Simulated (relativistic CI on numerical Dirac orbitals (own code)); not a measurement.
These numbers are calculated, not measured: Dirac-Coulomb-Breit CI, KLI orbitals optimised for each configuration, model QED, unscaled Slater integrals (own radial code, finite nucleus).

The strongest absorption lines from the ground level of an ion, among the configurations computed and to levels below about 3150 eV (vacuum wavelength in nm, gf): 0.41269 (0.19), 0.41336 (0.19), 1.1658 (0.94), 1.2165 (0.95), 2.3429 (0.59), 2.3482 (0.83), 2.3617 (0.76), 2.3632 (0.45).

Question: Which ion is it?
A. At67+
B. Th70+
C. At65+
D. Hg60+

Answer: C. At65+ has 20 electrons and the ground level 3s2 3p6 3d2 3F_2; the strongest line goes to 3s2 3p5 3d3 3F°_2. The pattern of lines fixes the number of electrons, and along that sequence the line energies rise steadily with the charge (about as its square where n changes within one kind of shell, about linearly where n is kept but much faster in heavy ions where fine structure, which grows about as Z⁴, sets the gap, and irregularly where shells cross), which fixes Z. Configurations outside the model, such as inner-shell arrays, can give stronger lines. At this charge energies of transitions that change n are usually good to better than 1 %, and those within a shell (Δn = 0) to a few per cent.

LS names give the leading component of a level, which can be under half, so a name can repeat, a term be missing and a line seem to break the LS rules.

Run time: the run behind this took 0.79 s of wall time on one thread of Intel Xeon 6975P-C (Granite Rapids). The host was shared, so the time is rough.
